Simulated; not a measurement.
Species: the dubnium ion Db0.75+. Configuration: [Rn] 5f14 6d3 7s(up 1, down 0.25) (fractional occupations, a model configuration).

Method: scalar-relativistic Kohn-Sham, BLYP, spin-polarised, spherical densities, finite nucleus; open shells are filled with parallel spins first (spin-orbit coupling, left out, can overturn this in heavy ions); Fermi nuclear charge, rms radius 5.96 fm (estimated from 0.836 A^(1/3) + 0.57 fm); computed with a radial shooting solver on a logarithmic mesh with Libxc functionals.

Energy parts (eV):
part                       energy
total                 -1073476.37
kinetic                1351131.22
electron-nucleus      -2798110.75
Hartree                 389956.77
exchange-correlation    -16453.61

Orbitals (lengths in bohr, moments of r in powers of bohr; r(90%) holds 90 % of the orbital's charge):
| orbital | occ. | eigenvalue (eV) | r(90%) | <1/r> |
|---|---|---|---|---|
| 1s up | 1 | -161645.5 | 0.0208 | 159.7 |
| 1s down | 1 | -161645.5 | 0.0208 | 159.7 |
| 2s up | 1 | -31906.83 | 0.0730 | 37.73 |
| 2s down | 1 | -31906.77 | 0.0730 | 37.73 |
| 2p up | 3 | -25010.55 | 0.0743 | 28.72 |
| 2p down | 3 | -25010.50 | 0.0743 | 28.72 |
| 3s up | 1 | -8389.825 | 0.177 | 13.66 |
| 3s down | 1 | -8389.810 | 0.177 | 13.66 |
| 3p up | 3 | -6529.561 | 0.192 | 11.20 |
| 3p down | 3 | -6529.545 | 0.192 | 11.20 |
| 3d up | 5 | -5238.926 | 0.181 | 10.19 |
| 3d down | 5 | -5238.892 | 0.181 | 10.19 |
| 4s up | 1 | -2303.702 | 0.368 | 5.990 |
| 4s down | 1 | -2303.657 | 0.368 | 5.990 |
| 4p up | 3 | -1699.789 | 0.408 | 5.039 |
| 4p down | 3 | -1699.747 | 0.408 | 5.039 |
| 4d up | 5 | -1207.950 | 0.431 | 4.531 |
| 4d down | 5 | -1207.901 | 0.431 | 4.531 |
| 4f up | 7 | -726.9499 | 0.428 | 4.186 |
| 4f down | 7 | -726.9043 | 0.428 | 4.187 |
| 5s up | 1 | -555.7893 | 0.725 | 2.805 |
| 5s down | 1 | -555.6855 | 0.725 | 2.805 |
| 5p up | 3 | -358.9263 | 0.836 | 2.346 |
| 5p down | 3 | -358.8370 | 0.836 | 2.346 |
| 5d up | 5 | -186.0968 | 0.977 | 1.983 |
| 5d down | 5 | -186.0050 | 0.976 | 1.983 |
| 6s up | 1 | -88.9612 | 1.58 | 1.205 |
| 6s down | 1 | -88.4177 | 1.57 | 1.210 |
| 6p up | 3 | -42.3731 | 2.05 | 0.9140 |
| 6p down | 3 | -41.2805 | 2.04 | 0.9222 |
| 5f up | 7 | -28.4769 | 1.41 | 1.461 |
| 5f down | 7 | -28.1736 | 1.39 | 1.468 |
| 7s up | 1 | -11.5788 | 4.28 | 0.4247 |
| 7s down | 0.25 | -10.1003 | 4.47 | 0.4112 |
| 6d up | 3 | -8.4224 | 3.70 | 0.5390 |
| 6d down | 0 | -6.8383 | 3.89 | 0.5307 |

The highest occupied level is 6d up at -8.422 eV. The electron density at the nucleus is 2.138e+07 e/bohr^3 (large components only). Summed over all electrons, <r^2> = 73.61 bohr^2, which gives a Langevin (diamagnetic) susceptibility term of -58.3 x 10^-6 cm^3/mol. The density falls to 0.001 e/bohr^3 at r = 4.54 bohr. The spin density at the nucleus is 467.9 e/bohr^3 (1s 1.3, 2s -2.5, 3s 1.3, 4s 1.6, 5s 1.0, 6s -60.2, 7s 525.3).

Timing: the calculation behind this took 0.36 s on one thread (processor not recorded).
